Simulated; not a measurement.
Reaction (ligand exchange at a Ti–F bond): `C[N](C)[Ti]([F])([N](C)C)[N](C)C` + HCl → `C[N](C)[Ti]([Cl])([N](C)C)[N](C)C` + H–F

Program: an electronic-structure code. Geometries: PBE0-D4/def2-TZVP. ΔE: electronic, gas phase. CCSD(T)/CBS is the MP2 limit (def2-TZVPP, def2-QZVPP) plus CCSD(T) − MP2 in def2-TZVPP, frozen cores. This one scheme is used for every species. Functionals use def2-TZVPP. B3LYP here is the variant with VWN-RPA as its local correlation; programs differ in this. For Ti outer-core shells are correlated without core-valence functions, which leaves a few kJ/mol of doubt a bond. Scalar relativity is left out up to krypton. Each species was taken in one conformer, which may not be the lowest.

`C[N](C)[Ti]([F])([N](C)C)[N](C)C`:

```xyz
29

C    -1.184   -0.310    2.359
N    -0.065    0.322    1.717
C     0.521    1.381    2.503
Ti    0.792   -0.038    0.079
F     2.589   -0.124    0.260
N     0.267    1.316   -1.119
C    -0.718    2.355   -1.003
C     1.009    1.368   -2.357
N     0.070   -1.651   -0.571
C    -0.861   -1.912   -1.633
C     0.564   -2.850    0.064
H    -1.576   -1.113    1.734
H    -0.903   -0.737    3.334
H    -1.998    0.407    2.543
H     0.873    1.017    3.478
H     1.384    1.819    1.989
H    -0.199    2.192    2.688
H    -0.263    3.354   -1.075
H    -1.234    2.282   -0.045
H    -1.471    2.285   -1.802
H     1.764    0.575   -2.395
H     0.350    1.237   -3.227
H     1.535    2.326   -2.476
H    -1.752   -2.440   -1.264
H    -0.414   -2.541   -2.417
H    -1.187   -0.976   -2.089
H     1.071   -3.510   -0.654
H     1.287   -2.608    0.850
H    -0.250   -3.424    0.530
```

HCl:

```xyz
2

Cl    0.035    0.173   -0.615
H    -0.035   -0.173    0.615
```

`C[N](C)[Ti]([Cl])([N](C)C)[N](C)C`:

```xyz
29

C     0.601    1.496   -2.381
N     0.716    1.274   -0.957
C     1.101    2.454   -0.230
Ti    0.430   -0.493   -0.390
Cl    1.712   -1.961   -1.555
N     0.804   -0.557    1.448
C    -0.049   -0.782    2.583
C     2.200   -0.426    1.802
N    -1.400   -0.856   -0.600
C    -1.797   -2.220   -0.334
C    -2.487   -0.028   -1.049
H     1.552    1.835   -2.814
H    -0.164    2.251   -2.608
H     0.320    0.572   -2.899
H     1.179    2.236    0.835
H     2.069    2.843   -0.578
H     0.363    3.258   -0.360
H    -1.087   -0.879    2.266
H     0.236   -1.696    3.125
H     0.012    0.051    3.298
H     2.816   -0.270    0.910
H     2.574   -1.329    2.302
H     2.364    0.427    2.475
H    -2.558   -2.268    0.457
H    -2.209   -2.702   -1.231
H    -0.940   -2.820   -0.008
H    -2.138    0.987   -1.241
H    -3.284    0.024   -0.294
H    -2.938   -0.421   -1.972
```

H–F:

Cartesian coordinates in Å:
```
F 0.274 -0.257 -0.265
H -0.274 0.257 0.265
```

```json
{"level": "revPBE-D4", "ΔE (kJ/mol)": "0.0", "difference from CCSD(T)/CBS": "13.6"}
{"level": "B3LYP-D4", "ΔE (kJ/mol)": "2.3", "difference from CCSD(T)/CBS": "15.9"}
{"level": "r2SCAN0-D4", "ΔE (kJ/mol)": "-2.6", "difference from CCSD(T)/CBS": "11.0"}
{"level": "ωB97X-V", "ΔE (kJ/mol)": "6.9", "difference from CCSD(T)/CBS": "20.5"}
{"level": "LC-ωPBE", "ΔE (kJ/mol)": "14.2", "difference from CCSD(T)/CBS": "27.8"}
{"level": "MP2/def2-SVP", "ΔE (kJ/mol)": "-3.3", "difference from CCSD(T)/CBS": "10.3"}
{"level": "CCSD(T)/def2-SVP", "ΔE (kJ/mol)": "6.6", "difference from CCSD(T)/CBS": "20.2"}
{"level": "HF/def2-TZVPP", "ΔE (kJ/mol)": "12.4", "difference from CCSD(T)/CBS": "26.0"}
{"level": "CCSD(T)/def2-TZVPP", "ΔE (kJ/mol)": "-6.6", "difference from CCSD(T)/CBS": "7.0"}
{"level": "CCSD/CBS(def2)", "ΔE (kJ/mol)": "-5.8", "difference from CCSD(T)/CBS": "7.8"}
{"level": "CCSD(T)/CBS", "ΔE (kJ/mol)": "-13.6", "difference from CCSD(T)/CBS": "0"}
```

Largest T1 diagnostic among the species: 0.022, so the coupled-cluster value is less sure than usual.

Leaving LDA and LC-ωPBE aside and taking each functional with its dispersion term where it has one, the values, not all of them listed here, spread over 20.0 kJ/mol, from PBE-QIDH to CAM-B3LYP-D4. LDA lies −6.5 kJ/mol from PBE without D4. From r2SCAN to r2SCAN0 (25 % exact exchange), in def2-TZVPP and without D4, ΔE moves by −4.1 kJ/mol. In def2-TZVPP, CCSD(T) changes the Hartree–Fock value by −19.0 kJ/mol (the triples alone add −7.8 kJ/mol) and MP2 changes it by −34.3 kJ/mol.

CCSD(T)/CBS has its own doubt, a few kJ/mol and more with outer-core shells, so smaller differences from it don't rank the levels.

Wall-clock times of runs on species here (2 to 29 atoms): CCSD(T)/def2-QZVPP single point (2 runs), 0.75 to 0.95 s each on 2 threads; PBE0-D4/def2-TZVPP single point (4 runs), 0.15 to 3.8 s each on 2 to 11 threads, plus one NVIDIA H100 GPU for 2 of the runs; CAM-B3LYP-D4/def2-TZVPP single point (4 runs), 0.2 to 5.5 s each on 2 to 11 threads, plus one NVIDIA H100 GPU for 2 of the runs; B3LYP-D4/def2-TZVPP single point (4 runs), 0.25 to 6.5 s each on 2 to 11 threads, plus one NVIDIA H100 GPU for 2 of the runs; LC-wPBE/def2-TZVPP single point (2 runs), 4.9 to 5.5 s each on one NVIDIA H100 GPU, with 11 threads; CCSD(T)/def2-TZVPP single point (4 runs), 0.25 s to 2.4 min each on 2 to 11 threads, plus one NVIDIA H100 GPU for 2 of the runs. The processor was AMD EPYC 7R13 (where recorded). Some hosts were shared, so the times are rough. The program was a development build.
